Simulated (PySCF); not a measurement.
## A series of derivatives of COC1=CC[SiH2]C1

Parent skeleton `[CH3:1][O:2][C:3]1=[CH:4][CH2:5][SiH2:6][CH2:7]1`; one hydrogen on atom 5 is replaced by X. Hydrogens on one atom are averaged.

Computed data (PySCF): GFN2-xTB structure, GIAO PBE0/pcSseg-1 shieldings. No relativistic terms, in vacuum, rapidly exchanging positions averaged, a single conformation.

Scale: TMS for $^{13}$C (σref 186.93), $^{29}$Si (σref 349.16), $^{1}$H (σref 31.72); $^{17}$O (σref 336.08) vs H2O (reference shieldings calculated alike).

Task: Order these by the shift of C4, most shielded first.
A. X = CHF2
B. X = isopropenyl
C. X = C(S)CH3

Result: A (96.9 ppm), C (102.2 ppm), B (105.0 ppm).

Task: Order these by the shift of H(C4), most shielded first.
A. X = CN
B. X = isopropenyl
C. X = C(S)CH3
D. X = OC2H5

Result: B (4.36 ppm), A (4.48 ppm), C (4.61 ppm), D (4.89 ppm).

Experimental scales use liquid or dissolved standards, which lie at an offset from isolated H2O (liquid H2O: subtract about 36 ppm).

Timing: 9 timed runs behind this (PBE0/pcSseg-1 NMR shielding; inputs of 17 to 24 atoms) took 67 s to 2.4 min of wall time each (median 1.9 min), on one thread of Arm Neoverse N1. The hosts were shared, so the times are rough.
